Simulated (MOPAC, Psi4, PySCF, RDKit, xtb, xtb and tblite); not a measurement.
Internal rotation in C2H5ClSi2, SMILES C#C[SiH2][SiH2]Cl, singlet. Scanned: dihedral C2–Si3–Si4–Cl5; all other coordinates were relaxed at GFN2-xTB. GFN2-xTB can order the conformers of Si and Ge chains otherwise than DFT does. Points at φ and −φ are mirror images.

Geometry of the scan point at -75° (Å):
```
10

C     -2.7040    -0.7303    -0.2997
C     -1.7219    -0.0643    -0.1022
Si    -0.1872     0.9220     0.2104
Si     1.6870    -0.4257     0.0098
Cl     1.8857    -1.6389     1.6255
H     -3.5681    -1.3060    -0.4731
H     -0.3621     1.5315     1.5368
H     -0.1789     1.9991    -0.7901
H      2.9357     0.3374    -0.0682
H      1.6628    -1.3132    -1.1544
```

- GFN2-xTB (xtb and tblite)
- MMFF94 // GFN2-xTB (RDKit)
- PBE0/def2-TZVP // GFN2-xTB (Psi4)
- PBE0-D3(BJ)/def2-TZVP // GFN2-xTB (Psi4)
- PBE/def2-TZVP // GFN2-xTB (Psi4)
- PBE-D3(BJ)/def2-TZVP // GFN2-xTB (Psi4)
- wB97X-D/def2-TZVP // GFN2-xTB (Psi4)
- MP2/cc-pVTZ = DF-MP2 (frozen core)/cc-pVTZ // GFN2-xTB run with Psi4 1.11
- HF/cc-pVTZ // GFN2-xTB (Psi4)
- UFF // GFN2-xTB (RDKit)
- PM7, restricted, heats of formation // GFN2-xTB (MOPAC)
- PM6, restricted, heats of formation // GFN2-xTB (MOPAC)
- GFN1-xTB // GFN2-xTB (xtb)
- RKS-B3LYP/6-31G* = restricted B3LYP/6-31G*, spherical d, density fitting // GFN2-xTB (PySCF)
- RKS-B3LYP/6-311+G** = restricted B3LYP/6-311+G**, spherical d, density fitting // GFN2-xTB in PySCF 2.14.0
- RKS-M06-2X/6-31G* = restricted M06-2X/6-31G*, spherical d, density fitting // GFN2-xTB (PySCF)
- RHF/3-21G = restricted Hartree-Fock/3-21G // GFN2-xTB in PySCF 2.14.0

Least-squares fit of E(φ) = a0 + Σ (a_n cos nφ + b_n sin nφ), n = 1 to 4, to the 24 scan points, in kcal/mol above the lowest point of each profile (levels whose profile four harmonics don't fit are not listed):

```csv
method,a0,a1,b1,a2,b2,a3,b3,a4,b4,rms of fit
GFN2-xTB,0.29,0.21,0.00,-0.02,0.00,0.05,0.00,0.00,0.00,0.00
MMFF94,0.71,0.12,0.00,0.08,0.00,0.67,0.00,-0.01,0.00,0.00
PBE0/def2-TZVP,0.76,0.22,0.00,0.01,0.00,0.55,0.00,-0.01,0.00,0.00
PBE0-D3(BJ)/def2-TZVP,0.70,0.14,0.00,-0.02,0.00,0.54,0.00,0.00,0.00,0.00
PBE/def2-TZVP,0.76,0.21,0.00,0.00,0.00,0.55,0.00,0.00,0.00,0.00
PBE-D3(BJ)/def2-TZVP,0.70,0.13,0.00,-0.02,0.00,0.54,0.00,0.00,0.00,0.00
wB97X-D/def2-TZVP,0.65,0.13,0.00,0.01,0.00,0.54,0.00,0.00,0.00,0.01
MP2/cc-pVTZ,0.68,0.07,0.00,-0.01,0.00,0.60,0.00,-0.01,0.00,0.00
HF/cc-pVTZ,0.83,0.29,0.00,0.06,0.00,0.60,0.00,0.00,0.00,0.00
UFF,0.66,-0.05,0.00,0.04,0.00,0.63,0.00,0.00,0.00,0.01
PM7,0.42,-0.15,0.00,-0.12,0.00,0.42,0.00,-0.01,0.00,0.00
PM6,0.34,0.03,0.00,-0.01,0.00,0.28,0.00,-0.01,0.00,0.00
GFN1-xTB,0.26,-0.10,0.00,-0.08,0.00,0.25,0.00,-0.01,0.00,0.00
RKS-B3LYP/6-31G*,0.83,0.24,0.00,0.00,0.00,0.57,0.00,-0.02,0.00,0.00
RKS-B3LYP/6-311+G**,0.81,0.32,0.00,0.03,0.00,0.55,0.00,0.03,0.00,0.00
RKS-M06-2X/6-31G*,0.73,0.18,0.00,-0.05,0.00,0.49,0.00,-0.01,0.00,0.00
RHF/3-21G,1.21,0.52,0.00,-0.06,0.00,0.60,0.00,-0.03,0.00,0.00
```

MMFF94 has few fitted parameters for silicon.
